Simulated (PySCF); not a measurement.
**Distorted geometries of Tl(CH3)I2**

Tl(CH3)I2 (singlet). PySCF 2.14.0, RKS BP86, Tl def2-SVP with ECP60, C def2-SVP, H def2-SVP, I def2-SVP with ECP28; non-relativistic Hamiltonian with scalar-relativistic core potentials where named; density fitting; no spin-orbit coupling. Relaxed geometry:

```xyz
7

Tl    0.6312    0.0000   -0.1712
C     2.8690    0.0000   -0.2795
H     3.1209    0.0000   -1.3564
H     3.2162    0.9196    0.2237
H     3.2162   -0.9196    0.2237
I    -0.9320    2.3056   -0.1254
I    -0.9320   -2.3056   -0.1254
```

Order these distorted geometries by energy above the relaxed one, lowest first.
A.
```xyz
7

Tl    0.5201   -0.0285   -0.1417
C     2.9176   -0.0450   -0.3064
H     3.1553    0.0533   -1.3177
H     3.2673    0.8741    0.2293
H     3.1692   -0.9090    0.2770
I    -0.9115    2.3238   -0.2280
I    -0.9283   -2.2687   -0.1232
```
B.
```xyz
7

Tl    0.4909   -0.0809   -0.2068
C     2.9260    0.0301   -0.2462
H     3.0434   -0.0022   -1.3747
H     3.3336    0.9852    0.3277
H     3.3419   -0.9176    0.1720
I    -1.0647    2.2036   -0.1215
I    -0.8814   -2.2183   -0.1611
```
C.
```xyz
7

Tl    0.5726    0.0308   -0.1797
C     2.8446   -0.0217   -0.2789
H     3.1479   -0.0399   -1.3574
H     3.1921    0.9256    0.2249
H     3.2686   -0.8795    0.2249
I    -0.9134    2.2677   -0.1236
I    -0.9228   -2.2831   -0.1208
```

C (0.09 eV), A (0.31 eV), B (0.62 eV).

Which forces (eV/Å) act in the one that lies 0.09 eV up?


```
Tl   1.03 -0.61  0.00
C    0.09  1.31 -0.44
H   -0.27  0.12  0.37
H   -0.24 -0.49 -0.39
H    0.01 -0.80  0.48
I   -0.46  0.69  0.00
I   -0.16 -0.22 -0.01
```
Forces carry noise of the integration grid, about 0.01 to 0.03 eV/Å.

Time and hardware: 3 timed runs behind this (inputs of 7 atoms) took 6.7 to 67 s of wall time each, on 2 threads of Arm Neoverse V1. The hosts were shared, so the times are rough.
